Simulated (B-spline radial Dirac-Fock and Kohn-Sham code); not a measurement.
Calculated with a radial atomic solver, using a relativistic central-field model (Hartree-Slater potential of the initial state, Latter tail, multipole expansion of the photon field, Dirac-Fock thresholds). Kinetic energies are from the vacuum level. Open shells are spread statistically over j, without multiplet splitting. Without correlation, outer binding energies are uncertain by a few eV, most for open f shells.

Question: A free atom or ion in its tabulated ground configuration is ionised with 3660 eV photons and gives these photoelectron lines. Identify it and assign the lines.

| kinetic energy (eV) | relative cross section |
| --- | --- |
| 1647.2 | 15.8 |
| 1842.4 | 18.2 |
| 2196.2 | 57.8 |
| 2503.1 | 71.9 |
| 2566.3 | 100.0 |
| 2972.2 | 53.3 |
| 2989.0 | 65.9 |
| 3099.6 | 5.1 |
| 3181.9 | 5.7 |
| 3272.5 | 15.5 |
| 3396.6 | 15.4 |
| 3410.6 | 21.1 |
| 3494.0 | 1.3 |
| 3524.2 | 1.3 |
| 3544.2 | 3.4 |
| 3544.8 | 3.2 |
| 3547.1 | 4.0 |

Answer: Es⁷⁺, [Rn] 5f6. Binding energies are hν less the kinetic energy: 4s 2012.8 eV, 4p1/2 1817.6 eV, 4p3/2 1463.8 eV, 4d3/2 1156.9 eV, 4d5/2 1093.7 eV, 4f5/2 687.8 eV, 4f7/2 671.0 eV, 5s 560.4 eV, 5p1/2 478.1 eV, 5p3/2 387.5 eV, 5d3/2 263.4 eV, 5d5/2 249.4 eV, 6s 166.0 eV, 6p1/2 135.8 eV, 6p3/2 115.8 eV, 5f5/2 115.2 eV, 5f7/2 112.9 eV.

Question: A free atom or ion in its tabulated ground configuration is ionised with 1730 eV photons and gives these photoelectron lines. Identify it and assign the lines.

| kinetic energy (eV) | relative cross section |
| --- | --- |
| 597.5 | 23.1 |
| 738.9 | 32.0 |
| 795.7 | 65.5 |
| 1042.0 | 69.5 |
| 1053.5 | 100.0 |
| 1477.9 | 5.8 |
| 1529.3 | 6.6 |
| 1540.4 | 13.1 |
| 1624.3 | 9.0 |
| 1626.0 | 12.9 |
| 1668.8 | 1.0 |
| 1679.4 | 0.17 |
| 1681.0 | 0.33 |

Answer: I⁴⁺, [Kr] 4d10 5s2 5p1. Binding energies are hν less the kinetic energy: 3s 1132.5 eV, 3p1/2 991.1 eV, 3p3/2 934.3 eV, 3d3/2 688.0 eV, 3d5/2 676.5 eV, 4s 252.1 eV, 4p1/2 200.7 eV, 4p3/2 189.6 eV, 4d3/2 105.7 eV, 4d5/2 104.0 eV, 5s 61.25 eV, 5p1/2 50.55 eV, 5p3/2 49.02 eV.

Question: A free atom or ion in its tabulated ground configuration is ionised with 600 eV photons and gives these photoelectron lines. Identify it and assign the lines.

```
kinetic energy (eV)  relative cross section
              304.1                    23.7
              375.0                    31.3
              383.0                    63.9
              506.6                    68.0
              507.8                   100.0
              569.0                     3.3
              586.3                     3.0
              587.0                     5.9
```

Answer: Kr, [Ar] 3d10 4s2 4p6. Binding energies are hν less the kinetic energy: 3s 295.9 eV, 3p1/2 225.0 eV, 3p3/2 217.0 eV, 3d3/2 93.42 eV, 3d5/2 92.18 eV, 4s 30.99 eV, 4p1/2 13.68 eV, 4p3/2 13.01 eV.

Of two of the runs behind this, the shorter took 2.8 s of wall time and the longer 12 s, on one thread of Arm Neoverse N1 or Intel Xeon 6975P-C (Granite Rapids). The hosts were shared with other jobs, which can slow a run.
